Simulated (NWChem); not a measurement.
```csv
,SMILES,formula,geometry optimised at
A,C[O][Ge][OH],"CH4GeO2, singlet",B3LYP/6-31G* (spherical d)
B,[GeH2]1[O]C[O]1,CH4GeO2,B3LYP/6-31G* (spherical d)
C,[Si](C)(O)(F)F,CH4F2OSi,B3LYP/6-31G* (spherical d)
D,CC(C)C#N,C4H7N,B3LYP/6-31G* (spherical d)
```

Q: Rank by dipole moment, lowest first, as NWChem gives it at CAM-B3LYP/def2-TZVP. Flexible species stand in one conformer each, which need not be the lowest.

A: C (1.07 D), A (1.39 D), B (1.68 D), D (4.20 D)
